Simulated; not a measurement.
U45+, 47 electrons, occupied as [Kr] 4d10 4f1 (the NIST ground configuration). All-electron calculation, scalar-relativistic Kohn-Sham, BLYP, spin-polarised, spherical densities, finite nucleus; open shells are filled with parallel spins first (spin-orbit coupling, left out, can overturn this in heavy ions); Fermi nuclear charge, rms radius 5.8571 fm. Program: a radial shooting solver on a logarithmic mesh with Libxc functionals.

Normalised radial functions P(r) = r R(r), r in bohr:

r           4f up
0.0006167  0.0000
0.000784   0.0000
0.0009966  0.0000
0.001267   0.0000
0.001611   0.0000
0.002048   0.0000
0.002603   0.0000
0.003309   0.0000
0.004173   0.0000
0.005305   0.0000
0.006744   0.0001
0.008573   0.0003
0.0109     0.0007
0.01385    0.0016
0.01761    0.0036
0.02239    0.0083
0.02846    0.0187
0.03618    0.0407
0.046      0.0854
0.05848    0.1710
0.07434    0.3238
0.0945     0.5722
0.1201     0.9295
0.1527     1.3638
0.1926     1.7575
0.2448     1.9743
0.3113     1.8500
0.3957     1.3857
0.503      0.7850
0.6395     0.3121
0.8129     0.0795
1.033      0.0115

4f up: eigenvalue -2173.3 eV, 0 radial nodes, <r> = 0.297 bohr, 90 % of the charge inside 0.442 bohr.

Time and hardware: the calculation behind this took 0.22 s (wall time) on one thread (processor not recorded).
